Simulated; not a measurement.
Born–Oppenheimer molecular dynamics of H₆O₃Sn (10 atoms, charge 0, multiplicity 1). It starts at the highest image of a converged band. Of that band: The profile has 2 maxima (images 3, 6) with wells between them (image 5): this band takes more than one step, which may be the mechanism or a detour left from its start path. A structure lower than the last end lies on the path between it and the top, so the climb from that side starts below the end, which may itself be a saddle point or a shallow side well. A vibrational analysis at the climbing image gives one clearly imaginary mode, 400i cm⁻¹: a first-order saddle point.

Computed with an electronic-structure code, RKS PBE-D4/def2-SVP.

```yaml
ensemble: NVE (velocity Verlet)
time_step: 0.5 fs
steps_asked: 200
starting_velocities_drawn_for: 300 K
seed: 3760
```

Frames 1 fs apart, positions in Å, forces in eV/Å.

Velocities at 40.0 fs (Å/ps):

```
Sn 0.93 -1.36 -0.63
O -5.72 -4.74 -5.01
H -16.57 -2.55 -9.09
H -3.52 4.75 -1.61
H 35.23 8.34 10.64
H 5.77 10.91 5.78
O -0.74 3.59 10.69
O -1.12 7.77 0.62
H -19.13 19.82 -13.90
H 9.38 13.45 -17.57
```

```xyz
10
Properties=species:S:1:pos:R:3:forces:R:3 time_fs=40.0 energy_less_start_eV=-0.117 T=414
Sn -0.696 -0.750 -0.597 -0.71 -0.58 -0.76
O 1.319 -0.640 -0.383 0.75 -0.43 -0.19
H -0.998 -1.569 -2.158 0.27 0.04 0.37
H -1.376 -1.719 0.649 -0.02 -0.06 0.15
H -1.339 0.803 -0.836 -0.23 0.32 -0.15
H 1.041 0.532 0.778 -0.29 0.23 -0.03
O 0.176 0.851 1.208 0.03 0.66 0.25
O -0.009 2.207 0.645 -0.69 -0.30 0.35
H 1.830 -1.444 -0.637 -0.30 0.46 0.11
H -1.004 2.322 0.780 1.18 -0.34 -0.09
10
Properties=species:S:1:pos:R:3:forces:R:3 time_fs=41.0 energy_less_start_eV=-0.111 T=408
Sn -0.695 -0.751 -0.598 -0.79 -0.60 -0.85
O 1.314 -0.645 -0.388 0.16 0.59 0.17
H -1.013 -1.571 -2.165 0.29 0.08 0.45
H -1.379 -1.714 0.649 -0.02 -0.07 0.16
H -1.305 0.813 -0.826 -0.27 0.33 -0.19
H 1.045 0.544 0.784 -0.46 0.24 0.05
O 0.176 0.854 1.219 0.16 0.79 0.09
O -0.011 2.215 0.646 0.06 -0.47 0.30
H 1.810 -1.424 -0.650 0.38 -0.57 -0.22
H -0.989 2.334 0.762 0.49 -0.34 0.05
10
Properties=species:S:1:pos:R:3:forces:R:3 time_fs=42.0 energy_less_start_eV=-0.073 T=372
Sn -0.694 -0.753 -0.598 -0.90 -0.56 -0.90
O 1.308 -0.650 -0.393 -0.31 1.44 0.51
H -1.026 -1.573 -2.168 0.30 0.11 0.48
H -1.383 -1.710 0.649 -0.02 -0.07 0.16
H -1.274 0.826 -0.818 -0.29 0.29 -0.21
H 1.045 0.558 0.790 -0.50 0.21 0.08
O 0.175 0.859 1.230 0.19 0.95 -0.02
O -0.012 2.222 0.647 1.10 -0.67 0.24
H 1.794 -1.408 -0.666 0.95 -1.42 -0.54
H -0.970 2.342 0.745 -0.51 -0.28 0.19
10
Properties=species:S:1:pos:R:3:forces:R:3 time_fs=43.0 energy_less_start_eV=-0.047 T=347
Sn -0.693 -0.754 -0.599 -1.03 -0.47 -0.91
O 1.303 -0.653 -0.398 -0.25 1.47 0.58
H -1.035 -1.573 -2.166 0.29 0.11 0.48
H -1.387 -1.707 0.651 -0.01 -0.05 0.15
H -1.245 0.841 -0.812 -0.28 0.19 -0.22
H 1.040 0.575 0.797 -0.39 0.14 0.06
O 0.174 0.864 1.240 0.08 1.12 -0.07
O -0.013 2.229 0.648 1.97 -0.84 0.22
H 1.787 -1.406 -0.687 0.98 -1.45 -0.58
H -0.956 2.348 0.729 -1.36 -0.21 0.28
10
Properties=species:S:1:pos:R:3:forces:R:3 time_fs=44.0 energy_less_start_eV=-0.060 T=359
Sn -0.692 -0.756 -0.600 -1.16 -0.35 -0.88
O 1.297 -0.656 -0.402 0.38 0.67 0.31
H -1.042 -1.573 -2.160 0.27 0.09 0.43
H -1.391 -1.705 0.655 0.00 -0.03 0.12
H -1.219 0.859 -0.808 -0.27 0.05 -0.22
H 1.032 0.593 0.805 -0.16 0.02 -0.01
O 0.174 0.869 1.251 -0.11 1.30 -0.05
O -0.012 2.236 0.649 2.10 -0.90 0.30
H 1.788 -1.417 -0.713 0.46 -0.64 -0.28
H -0.955 2.352 0.716 -1.50 -0.21 0.28
10
Properties=species:S:1:pos:R:3:forces:R:3 time_fs=45.0 energy_less_start_eV=-0.074 T=372
Sn -0.692 -0.757 -0.601 -1.29 -0.21 -0.80
O 1.292 -0.658 -0.406 1.15 -0.33 -0.09
H -1.047 -1.571 -2.150 0.24 0.05 0.34
H -1.396 -1.702 0.660 0.01 0.00 0.09
H -1.195 0.877 -0.806 -0.26 -0.10 -0.21
H 1.022 0.610 0.812 0.14 -0.12 -0.11
O 0.173 0.875 1.262 -0.33 1.44 0.00
O -0.010 2.242 0.650 1.37 -0.84 0.42
H 1.794 -1.434 -0.742 -0.22 0.37 0.15
H -0.967 2.354 0.706 -0.82 -0.28 0.21
10
Properties=species:S:1:pos:R:3:forces:R:3 time_fs=46.0 energy_less_start_eV=-0.054 T=353
Sn -0.691 -0.759 -0.602 -1.40 -0.05 -0.67
O 1.287 -0.661 -0.410 1.71 -1.02 -0.39
H -1.048 -1.569 -2.136 0.21 0.00 0.22
H -1.400 -1.700 0.665 0.03 0.04 0.05
H -1.174 0.894 -0.806 -0.24 -0.24 -0.20
H 1.013 0.627 0.818 0.37 -0.24 -0.19
O 0.173 0.882 1.273 -0.47 1.53 0.03
O -0.007 2.247 0.652 0.29 -0.74 0.54
H 1.798 -1.447 -0.769 -0.68 1.08 0.48
H -0.987 2.353 0.698 0.19 -0.35 0.12
10
Properties=species:S:1:pos:R:3:forces:R:3 time_fs=47.0 energy_less_start_eV=-0.024 T=325
Sn -0.691 -0.760 -0.603 -1.47 0.12 -0.50
O 1.283 -0.664 -0.415 1.94 -1.24 -0.50
H -1.048 -1.567 -2.121 0.16 -0.08 0.07
H -1.404 -1.697 0.672 0.05 0.08 0.01
H -1.155 0.909 -0.808 -0.23 -0.37 -0.19
H 1.008 0.642 0.823 0.43 -0.32 -0.18
O 0.172 0.891 1.283 -0.44 1.53 -0.01
O -0.005 2.252 0.654 -0.62 -0.66 0.62
H 1.796 -1.451 -0.792 -0.83 1.30 0.62
H -1.006 2.349 0.691 1.01 -0.37 0.06
10
Properties=species:S:1:pos:R:3:forces:R:3 time_fs=48.0 energy_less_start_eV=-0.022 T=322
Sn -0.691 -0.762 -0.604 -1.51 0.28 -0.32
O 1.280 -0.668 -0.419 1.81 -0.97 -0.37
H -1.047 -1.566 -2.104 0.12 -0.16 -0.10
H -1.407 -1.694 0.678 0.07 0.11 -0.02
H -1.139 0.920 -0.812 -0.23 -0.46 -0.17
H 1.006 0.653 0.826 0.30 -0.34 -0.07
O 0.170 0.900 1.294 -0.20 1.45 -0.16
O -0.002 2.257 0.656 -1.09 -0.62 0.66
H 1.786 -1.442 -0.809 -0.65 1.04 0.52
H -1.014 2.342 0.684 1.39 -0.32 0.03
10
Properties=species:S:1:pos:R:3:forces:R:3 time_fs=49.0 energy_less_start_eV=-0.043 T=342
Sn -0.691 -0.763 -0.605 -1.52 0.42 -0.13
O 1.279 -0.672 -0.424 1.34 -0.25 0.00
H -1.044 -1.567 -2.089 0.07 -0.25 -0.26
H -1.410 -1.689 0.684 0.08 0.13 -0.05
H -1.125 0.927 -0.818 -0.23 -0.52 -0.16
H 1.008 0.661 0.828 0.04 -0.32 0.10
O 0.169 0.909 1.305 0.15 1.31 -0.35
O 0.000 2.261 0.659 -1.06 -0.63 0.67
H 1.769 -1.424 -0.821 -0.15 0.32 0.18
H -1.010 2.331 0.678 1.26 -0.22 0.01
10
Properties=species:S:1:pos:R:3:forces:R:3 time_fs=50.0 energy_less_start_eV=-0.051 T=350
Sn -0.691 -0.765 -0.606 -1.50 0.51 0.02
O 1.278 -0.677 -0.429 0.69 0.73 0.55
H -1.041 -1.569 -2.076 0.04 -0.32 -0.40
H -1.412 -1.683 0.689 0.10 0.15 -0.07
H -1.113 0.929 -0.825 -0.23 -0.53 -0.15
H 1.010 0.667 0.831 -0.23 -0.27 0.27
O 0.168 0.920 1.315 0.50 1.13 -0.53
O 0.001 2.265 0.662 -0.53 -0.65 0.66
H 1.752 -1.403 -0.832 0.51 -0.66 -0.35
H -0.995 2.318 0.672 0.66 -0.10 0.00
10
Properties=species:S:1:pos:R:3:forces:R:3 time_fs=51.0 energy_less_start_eV=-0.036 T=336
Sn -0.691 -0.766 -0.608 -1.47 0.54 0.11
O 1.278 -0.681 -0.434 0.20 1.45 1.01
H -1.037 -1.575 -2.067 0.01 -0.36 -0.48
H -1.413 -1.676 0.694 0.10 0.16 -0.08
H -1.103 0.926 -0.834 -0.24 -0.50 -0.13
H 1.009 0.669 0.837 -0.39 -0.22 0.38
O 0.167 0.931 1.325 0.74 0.95 -0.64
O 0.002 2.268 0.665 0.36 -0.66 0.64
H 1.739 -1.388 -0.846 1.01 -1.37 -0.79
H -0.973 2.305 0.666 -0.31 0.02 -0.02
```

Of the whole run (100 fs, mean temperature of the second half 355 K): The conserved energy stayed within 0.21 meV per atom of its start (net change 0.16 meV per atom), so the integration is sound. A run of 0.1 ps of so small a system gives no equilibrium averages. The orbitals stay closed-shell, which can raise the energy where a bond breaks towards radicals; this wasn't checked here.

The run took 5.4 min on 2 threads of Arm Neoverse V1 (shared host), peak memory 0.14 GiB.
